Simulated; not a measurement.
Results of a calculation; reference values are marked as such.
Q: Code: a radial shooting solver on a logarithmic mesh with Libxc functionals. Model: scalar-relativistic Kohn-Sham, LDA (Slater exchange, VWN5 correlation), spin-polarised, spherical densities, finite nucleus; Fermi nuclear charge, rms radius of each element as measured or else 0.836 A^(1/3) + 0.57 fm. Response by self-consistent Sternheimer equations with the Hartree and adiabatic LDA kernel, the relativistic mass of each level held fixed and spin-orbit coupling left out. For heavy and open-shell atoms this level of theory can miss by tens of per cent. Rank Ra8+, Po4+, Hg, Pb2+, At5+, Rn6+, Tl+, Fr7+, Bi3+ (NIST ground configurations) by static dipole polarisability, largest first.

A: Hg 33.76, Tl+ 19.33, Pb2+ 12.95, Bi3+ 9.387, Po4+ 7.148, At5+ 5.630, Rn6+ 4.545, Fr7+ 3.741, Ra8+ 3.126 bohr^3.

Run times: 9 timed runs behind this needed 1.6 to 6.8 s of wall time each (median 2.6 s), on one thread (processor not recorded).
